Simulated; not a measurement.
`[CH3][Al]([CH3])[F]` + CH₃NH₂ → `C[NH][Al]([CH3])[F]` + CH₄ at 500 K and 1 bar (ligand exchange at the Al–C bond).

Program: an electronic-structure code. Geometries: PBE0-D4/def2-TZVP. ΔE: electronic, gas phase. CBS: MP2 limit from def2 TZ/QZ plus the TZ coupled-cluster correction, frozen cores. This one scheme is used for every species. Each species was taken in one conformer, which may not be the lowest.

```
              species  CCSD(T)/CBS energy (Eh)  H − E (kJ/mol)  S (J/(mol·K))
`[CH3][Al]([CH3])[F]`               -421.62460           237.8          423.2
               CH₃NH₂                -95.75281           191.8          270.3
`C[NH][Al]([CH3])[F]`               -476.95256           294.7          437.3
                  CH₄                -40.46206           135.6          206.8
```

H − E and S are ideal-gas, rigid-rotor, harmonic terms from PBE0-D4/def2-TZVP, for one conformer and one mirror image of each species. 1 Eh = 2625.50 kJ/mol, R = 8.31446 J/(mol·K).

**Question.** By hand: ΔE, ΔH, ΔS and ΔG.

**Answer.** ΔE = (-476.95256) + (-40.46206) − (-421.62460) − (-95.75281) = -0.03721 Eh = -97.7 kJ/mol. Δ(H − E) = 294.7 + 135.6 − 237.8 − 191.8 = 0.7, so ΔH = -97.0 kJ/mol. ΔS = 437.3 + 206.8 − 423.2 − 270.3 = -49.4 J/(mol·K). ΔG = -97.0 − 500 × (-49.4)/1000 = -72.3 kJ/mol.

**Question.** By hand: the equilibrium constant, and the temperature at which ΔG would vanish if ΔH and ΔS stayed fixed.

**Answer.** log₁₀ K = −ΔG/(RT ln 10) = 7.6. ΔG = 0 at ΔH/ΔS = 1964 K.

ΔH outweighs TΔS. A doubt of 5 kJ/mol in ΔE shifts log₁₀ K by 0.5 here. Other conformers and mirror images would add mixing entropy, several J/(mol·K) or more a flexible species. Modes under 60 cm⁻¹, often nearly free rotors, make the harmonic entropy too high. These are equilibria of isolated gas molecules and say nothing of rates. Largest T1 diagnostic: 0.011 (customary marks: 0.02 for closed shells, 0.045 for open ones).

Wall times of runs on species here (5 to 12 atoms): PBE0-D4/def2-TZVP relaxation (4 runs), 0.85 to 20 s each; PBE0-D4/def2-TZVP vibrational analysis (4 runs), 1.7 s to 2.5 min each. They ran on 2 to 4 threads of AMD EPYC 9R45 (where recorded). Some hosts were shared with other jobs. The program was a development build.
